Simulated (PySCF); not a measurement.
PySCF job for HSi, SMILES [SiH] (connectivity only; charge and spin as stated), neutral, multiplicity 2, PBE0/def2-TZVPD. The structure is a stationary point at r2SCAN-D4/def2-TZVPD.

```python
import numpy as np
from pyscf import gto, scf, dft, lo
from pyscf.data import radii
from pyscf.prop.polarizability import uks as pol

mol = gto.M(
    atom='''
    Si    0.00000000    0.00000000   -0.10197013
    H     0.00000000    0.00000000    1.42758175
    ''',
    basis='def2-TZVPD',
    charge=0,
    spin=1,
    max_memory=1600,
    verbose=4,
)
mf = dft.UKS(mol, xc='pbe0').density_fit(auxbasis='def2-universal-jkfit')
mf.grids.level = 3
mf.conv_tol = 1e-10
mf.max_cycle = 100
mf.kernel()
fine, coarse = mf.grids, dft.Grids(mol).set(level=1).build(with_non0tab=True)
for _ in range(3):  # follow internal instabilities
    mf.grids = coarse
    mo, _, stable, _ = mf.stability(return_status=True, nroots=4)
    mf.grids = fine
    if stable:
        break
    mf.kernel(mf.make_rdm1(mo, mf.mo_occ))
mf.analyze()

# [left out here: the lines that compute and print the populations, bond orders and multipoles]
```

It prints:

```
PySCF version 2.14.0

[INPUT] verbose = 4
[INPUT] num. atoms = 2
[INPUT] num. electrons = 15
[INPUT] charge = 0
[INPUT] spin (= nelec alpha-beta = 2S) = 1
[INPUT] symmetry False subgroup None
[INPUT] Mole.unit = angstrom
[INPUT] Symbol           X                Y                Z      unit          X                Y                Z       unit  Magmom
[INPUT]  1 Si     0.000000000000   0.000000000000  -0.101970130000 AA    0.000000000000   0.000000000000  -0.192695618586 Bohr   0.0
[INPUT]  2 H      0.000000000000   0.000000000000   1.427581750000 AA    0.000000000000   0.000000000000   2.697738527927 Bohr   0.0

nuclear repulsion = 4.84356303944395
number of shells = 20
number of NR pGTOs = 80
number of NR cGTOs = 52
basis = def2-TZVPD
ecp = {}


[settings echo left out]
init E= -289.719051204143

WARN: alpha nocc = 8  HOMO -0.12754141754062 >= LUMO -0.127541417540621

  beta  nocc = 7  HOMO = -0.263356971646921  LUMO = -0.127541417540623

WARN: HOMO -0.12754141754062 >= LUMO -0.127541417540623

cycle= 1 E= -289.857719069705  delta_E= -0.139  |g|= 0.0982  |ddm|= 0.699
  alpha nocc = 8  HOMO = -0.212389365489466  LUMO = -0.089326650281226
  beta  nocc = 7  HOMO = -0.282988128826956  LUMO = -0.120237511352105
  HOMO = -0.212389365489  LUMO = -0.120237511352  gap/eV = 2.50758
cycle= 2 E= -289.862866428441  delta_E= -0.00515  |g|= 0.0546  |ddm|= 0.182
  alpha nocc = 8  HOMO = -0.201816376601959  LUMO = -0.0741696872450088
  beta  nocc = 7  HOMO = -0.276258530216378  LUMO = -0.107807516562001
  HOMO = -0.201816376602  LUMO = -0.107807516562  gap/eV = 2.55811
cycle= 3 E= -289.864231509974  delta_E= -0.00137  |g|= 0.00717  |ddm|= 0.0632
  alpha nocc = 8  HOMO = -0.202720198958685  LUMO = -0.0711576022210778
  beta  nocc = 7  HOMO = -0.276923897903334  LUMO = -0.107498140413288
  HOMO = -0.202720198959  LUMO = -0.107498140413  gap/eV = 2.59112
cycle= 4 E= -289.86429903711  delta_E= -6.75e-05  |g|= 0.00192  |ddm|= 0.014
  alpha nocc = 8  HOMO = -0.203340685192714  LUMO = -0.0708538121659821
  beta  nocc = 7  HOMO = -0.277108901675829  LUMO = -0.107828758756749
  HOMO = -0.203340685193  LUMO = -0.107828758757  gap/eV = 2.59901
cycle= 5 E= -289.864304118352  delta_E= -5.08e-06  |g|= 0.0005  |ddm|= 0.00394
  alpha nocc = 8  HOMO = -0.203323649076195  LUMO = -0.0706990061538288
  beta  nocc = 7  HOMO = -0.277042212212317  LUMO = -0.107778200302569
  HOMO = -0.203323649076  LUMO = -0.107778200303  gap/eV = 2.59992
cycle= 6 E= -289.864304499618  delta_E= -3.81e-07  |g|= 0.00016  |ddm|= 0.0011
  alpha nocc = 8  HOMO = -0.203308537211372  LUMO = -0.0706755107315509
  beta  nocc = 7  HOMO = -0.27704939505656  LUMO = -0.107752305041979
  HOMO = -0.203308537211  LUMO = -0.107752305042  gap/eV = 2.60022
cycle= 7 E= -289.864304554784  delta_E= -5.52e-08  |g|= 5.82e-05  |ddm|= 0.000377
  alpha nocc = 8  HOMO = -0.203319136384426  LUMO = -0.070687355554357
  beta  nocc = 7  HOMO = -0.277061867683599  LUMO = -0.10775411015455
  HOMO = -0.203319136384  LUMO = -0.107754110155  gap/eV = 2.60046
cycle= 8 E= -289.864304566244  delta_E= -1.15e-08  |g|= 1.3e-05  |ddm|= 0.000206
  alpha nocc = 8  HOMO = -0.203314662836338  LUMO = -0.0706823154261098
  beta  nocc = 7  HOMO = -0.277055385963825  LUMO = -0.107748304908714
  HOMO = -0.203314662836  LUMO = -0.107748304909  gap/eV = 2.60049
cycle= 9 E= -289.864304566684  delta_E= -4.39e-10  |g|= 2.27e-06  |ddm|= 4.71e-05
  alpha nocc = 8  HOMO = -0.203315737956677  LUMO = -0.0706834871139019
  beta  nocc = 7  HOMO = -0.277056645745065  LUMO = -0.107749813302314
  HOMO = -0.203315737957  LUMO = -0.107749813302  gap/eV = 2.60048
cycle= 10 E= -289.86430456669  delta_E= -6.65e-12  |g|= 4.48e-07  |ddm|= 5.81e-06
  alpha nocc = 8  HOMO = -0.20331567552817  LUMO = -0.0706834180431546
  beta  nocc = 7  HOMO = -0.277056503614615  LUMO = -0.107749852084392
  HOMO = -0.203315675528  LUMO = -0.107749852084  gap/eV = 2.60048
Extra cycle  E= -289.864304566691  delta_E= -6.25e-13  |g|= 1.66e-07  |ddm|= 9.43e-07
converged SCF energy = -289.864304566691  <S^2> = 0.75755983  2S+1 = 2.0075456
tot grids = 8888
uhf_internal: lowest eigs of H = [2.08367984e-06 6.36527252e-02 2.37514067e-01 2.62224570e-01]
<class 'pyscf.df.df_jk.DFUKS'> wavefunction is stable in the internal stability analysis
**** SCF Summaries ****
Total Energy =                        -289.864304566690862
Nuclear Repulsion Energy =               4.843563039443946
One-electron Energy =                 -410.972238313470484
Two-electron Energy =                  116.264370707335686
Two-electron Coulomb Energy =          137.326381085654788
DFT Exchange-Correlation Energy =      -21.062010378319098
HOMO-LUMO gap [eV] =                     2.600478512047801
**** MO energy ****
                             alpha | beta                alpha | beta
MO #1   energy= -66.2847733282163  | -66.2813370110144  occ= 1 | 1
MO #2   energy= -5.35978630682889  | -5.35611822122743  occ= 1 | 1
MO #3   energy= -3.69744928358501  | -3.69555276766765  occ= 1 | 1
MO #4   energy= -3.6946652020582   | -3.68559603815867  occ= 1 | 1
MO #5   energy= -3.68747631667477  | -3.68178124274493  occ= 1 | 1
MO #6   energy= -0.503617583995723 | -0.474708581162483 occ= 1 | 1
MO #7   energy= -0.289756046959806 | -0.277056503614615 occ= 1 | 1
MO #8   energy= -0.20331567552817  | -0.107749852084392 occ= 1 | 0
MO #9   energy= -0.120074219597939 | -0.0706834180431546 occ= 0 | 0
MO #10  energy= 0.0191520602953421 | 0.0285081099739752 occ= 0 | 0
MO #11  energy= 0.0435473009302783 | 0.0571665637875043 occ= 0 | 0
MO #12  energy= 0.0831252561567561 | 0.0908593004429843 occ= 0 | 0
MO #13  energy= 0.0846516498344276 | 0.10220325684838   occ= 0 | 0
MO #14  energy= 0.0871537200315731 | 0.108294368616348  occ= 0 | 0
MO #15  energy= 0.0882772364290558 | 0.110100901236127  occ= 0 | 0
MO #16  energy= 0.109840435520086  | 0.113796158553306  occ= 0 | 0
MO #17  energy= 0.177382257350594  | 0.185834584271007  occ= 0 | 0
MO #18  energy= 0.189999306291588  | 0.206807241839396  occ= 0 | 0
MO #19  energy= 0.198388541108511  | 0.231456781996618  occ= 0 | 0
MO #20  energy= 0.24598868514399   | 0.251979005091577  occ= 0 | 0
MO #21  energy= 0.248116105241834  | 0.262996700698904  occ= 0 | 0
MO #22  energy= 0.307501621365496  | 0.32490913174086   occ= 0 | 0
MO #23  energy= 0.310998930843476  | 0.347845772836649  occ= 0 | 0
MO #24  energy= 0.319970540238206  | 0.348234893098365  occ= 0 | 0
MO #25  energy= 0.339900356701589  | 0.352681574659428  occ= 0 | 0
MO #26  energy= 0.344766654850397  | 0.36878246851678   occ= 0 | 0
MO #27  energy= 0.376500743547375  | 0.390222058472231  occ= 0 | 0
MO #28  energy= 0.475080018753209  | 0.482956199140856  occ= 0 | 0
MO #29  energy= 0.59748249525672   | 0.60762502027222   occ= 0 | 0
MO #30  energy= 0.986426473332632  | 1.01311227661056   occ= 0 | 0
MO #31  energy= 0.987988854058317  | 1.02267519781608   occ= 0 | 0
MO #32  energy= 0.991888039115915  | 1.02335101166213   occ= 0 | 0
MO #33  energy= 0.996379594718326  | 1.02869486316257   occ= 0 | 0
MO #34  energy= 1.01155984140083   | 1.03603476739176   occ= 0 | 0
MO #35  energy= 1.0134744019097    | 1.04646886471563   occ= 0 | 0
MO #36  energy= 1.04882679522927   | 1.0661506060139    occ= 0 | 0
MO #37  energy= 1.0521369445488    | 1.07479069723737   occ= 0 | 0
MO #38  energy= 1.07587159044972   | 1.08721843953477   occ= 0 | 0
MO #39  energy= 1.08618362972966   | 1.09198961842563   occ= 0 | 0
MO #40  energy= 1.08623992582911   | 1.11129999744425   occ= 0 | 0
MO #41  energy= 1.20695004222507   | 1.22491911165684   occ= 0 | 0
MO #42  energy= 1.22140491225932   | 1.23349206518615   occ= 0 | 0
MO #43  energy= 1.22650979083835   | 1.26563320622099   occ= 0 | 0
MO #44  energy= 1.48028407577247   | 1.48542304836817   occ= 0 | 0
MO #45  energy= 1.89332928062082   | 1.89270685044673   occ= 0 | 0
MO #46  energy= 1.89447961117051   | 1.90435539159498   occ= 0 | 0
MO #47  energy= 2.38545927938752   | 2.38661436687551   occ= 0 | 0
MO #48  energy= 2.79856610484461   | 2.79858396985302   occ= 0 | 0
MO #49  energy= 6.01303272571951   | 6.01714234546593   occ= 0 | 0
MO #50  energy= 6.01691457711387   | 6.04233791563591   occ= 0 | 0
MO #51  energy= 6.22771402508371   | 6.23170169810862   occ= 0 | 0
MO #52  energy= 9.62114706673411   | 9.62976313740721   occ= 0 | 0

To work with the spin densities directly, `use mulliken_meta_spin()` only printing them here.

 ** Mulliken spin pop alpha/beta on meta-lowdin orthogonal AOs **
 ** Mulliken Spin Density (per AO)  **
spin_pop of  0 Si 1s       -0.00000
spin_pop of  0 Si 2s        0.00000
spin_pop of  0 Si 3s        0.02107
spin_pop of  0 Si 4s        0.00004
spin_pop of  0 Si 5s        0.00003
spin_pop of  0 Si 6s        0.00002
spin_pop of  0 Si 2px       0.00000
spin_pop of  0 Si 2py       0.00002
spin_pop of  0 Si 2pz      -0.00000
spin_pop of  0 Si 3px       0.13023
spin_pop of  0 Si 3py       0.86544
spin_pop of  0 Si 3pz      -0.00634
spin_pop of  0 Si 4px       0.00030
spin_pop of  0 Si 4py       0.00198
spin_pop of  0 Si 4pz      -0.00012
spin_pop of  0 Si 5px       0.00001
spin_pop of  0 Si 5py       0.00005
spin_pop of  0 Si 5pz      -0.00002
spin_pop of  0 Si 6px       0.00000
spin_pop of  0 Si 6py       0.00002
spin_pop of  0 Si 6pz      -0.00000
spin_pop of  0 Si 3dxy     -0.00060
spin_pop of  0 Si 3dyz      0.00085
spin_pop of  0 Si 3dz^2     0.00266
spin_pop of  0 Si 3dxz      0.00013
spin_pop of  0 Si 3dx2-y2   -0.00072
spin_pop of  0 Si 4dxy      0.00000
spin_pop of  0 Si 4dyz      0.00001
spin_pop of  0 Si 4dz^2    -0.00012
spin_pop of  0 Si 4dxz      0.00000
spin_pop of  0 Si 4dx2-y2    0.00000
spin_pop of  0 Si 5dxy      0.00000
spin_pop of  0 Si 5dyz      0.00000
spin_pop of  0 Si 5dz^2     0.00000
spin_pop of  0 Si 5dxz      0.00000
spin_pop of  0 Si 5dx2-y2    0.00000
spin_pop of  0 Si 4f-3      0.00000
spin_pop of  0 Si 4f-2     -0.00005
spin_pop of  0 Si 4f-1      0.00000
spin_pop of  0 Si 4f+0      0.00011
spin_pop of  0 Si 4f+1      0.00000
spin_pop of  0 Si 4f+2     -0.00006
spin_pop of  0 Si 4f+3      0.00000
spin_pop of  1 H 1s       -0.01614
spin_pop of  1 H 2s       -0.00002
spin_pop of  1 H 3s        0.00024
spin_pop of  1 H 2px       0.00010
spin_pop of  1 H 2py       0.00065
spin_pop of  1 H 2pz      -0.00005
spin_pop of  1 H 3px       0.00003
spin_pop of  1 H 3py       0.00018
spin_pop of  1 H 3pz       0.00004
 ** Mulliken Spin Density (per atom)  **
spin density of  0 Si =      1.01498
spin density of  1 H =     -0.01498
 ** Mulliken pop alpha/beta on meta-lowdin orthogonal AOs **
 ** Mulliken pop       alpha | beta **
pop of  0 Si 1s        0.99999 | 0.99999
pop of  0 Si 2s        0.99986 | 0.99986
pop of  0 Si 3s        0.92904 | 0.90797
pop of  0 Si 4s        0.00312 | 0.00308
pop of  0 Si 5s        0.00009 | 0.00007
pop of  0 Si 6s        0.00007 | 0.00005
pop of  0 Si 2px       0.99992 | 0.99991
pop of  0 Si 2py       0.99995 | 0.99993
pop of  0 Si 2pz       0.99995 | 0.99995
pop of  0 Si 3px       0.13027 | 0.00004
pop of  0 Si 3py       0.86547 | 0.00003
pop of  0 Si 3pz       0.52188 | 0.52823
pop of  0 Si 4px       0.00032 | 0.00002
pop of  0 Si 4py       0.00200 | 0.00002
pop of  0 Si 4pz       0.00213 | 0.00225
pop of  0 Si 5px       0.00003 | 0.00002
pop of  0 Si 5py       0.00006 | 0.00001
pop of  0 Si 5pz       0.00017 | 0.00019
pop of  0 Si 6px       0.00001 | 0.00000
pop of  0 Si 6py       0.00003 | 0.00000
pop of  0 Si 6pz       0.00003 | 0.00003
pop of  0 Si 3dxy      0.00024 | 0.00085
pop of  0 Si 3dyz      0.00085 | 0.00000
pop of  0 Si 3dz^2     0.00872 | 0.00606
pop of  0 Si 3dxz      0.00013 | 0.00000
pop of  0 Si 3dx2-y2    0.00029 | 0.00101
pop of  0 Si 4dxy      0.00000 | 0.00000
pop of  0 Si 4dyz      0.00001 | 0.00000
pop of  0 Si 4dz^2     0.00014 | 0.00025
pop of  0 Si 4dxz      0.00000 | 0.00000
pop of  0 Si 4dx2-y2    0.00001 | 0.00000
pop of  0 Si 5dxy      0.00000 | 0.00000
pop of  0 Si 5dyz      0.00000 | 0.00000
pop of  0 Si 5dz^2     0.00017 | 0.00017
pop of  0 Si 5dxz      0.00000 | 0.00000
pop of  0 Si 5dx2-y2    0.00000 | 0.00000
pop of  0 Si 4f-3      0.00000 | 0.00000
pop of  0 Si 4f-2      0.00000 | 0.00005
pop of  0 Si 4f-1      0.00000 | 0.00000
pop of  0 Si 4f+0      0.00020 | 0.00008
pop of  0 Si 4f+1      0.00000 | 0.00000
pop of  0 Si 4f+2      0.00000 | 0.00006
pop of  0 Si 4f+3      0.00000 | 0.00000
pop of  1 H 1s        0.52973 | 0.54587
pop of  1 H 2s        0.00156 | 0.00158
pop of  1 H 3s        0.00060 | 0.00036
pop of  1 H 2px       0.00010 | 0.00000
pop of  1 H 2py       0.00065 | 0.00000
pop of  1 H 2pz       0.00121 | 0.00126
pop of  1 H 3px       0.00003 | 0.00000
pop of  1 H 3py       0.00018 | 0.00000
pop of  1 H 3pz       0.00077 | 0.00073
In total             8.00000 | 7.00000
 [note: PySCF takes these on meta-Lowdin orbitals]
 ** Mulliken atomic charges   ( Nelec_alpha | Nelec_beta ) **
charge of  0Si =      0.08463  (     7.46517      6.45020 )
charge of  1H =     -0.08463  (     0.53483      0.54980 )
Dipole moment(X, Y, Z, Debye): -0.00000, -0.00000,  0.13613
Mulliken charges [ 0.0005 -0.0005] spin [ 1.0244 -0.0244]
lowdin charges [ 0.3529 -0.3529] spin [0.9099 0.0901]
meta_lowdin charges [ 0.0846 -0.0846] spin [ 1.015 -0.015]
bond order Si1-H2: Mayer 0.962, Wiberg (Lowdin) 1.600
dipole / D [-0.     -0.      0.1361] traceless quadrupole (Buckingham) / D A [[ 3.7092 -2.3141  0.    ]
 [-2.3141 -1.3587 -0.    ]
 [ 0.     -0.     -2.3505]]
ESP charges [ 0.0212 -0.0212]
Isotropic polarizability 37.5855431206
Polarizability anisotropy 6.82393294545
```

Self-consistency was reached. The state is one component of ²Π: the unpaired electron sits in one π orbital at an arbitrary angle in the xy plane, so the density is not cylindrical and the xx, yy and xy elements of the quadrupole depend on that angle. The printed polarizability anisotropy is formed from the diagonal elements only; it leaves out the xy element (3.08 bohr³) and so understates the anisotropy of the full tensor.

Cost: around 2.6 core-seconds (rough).
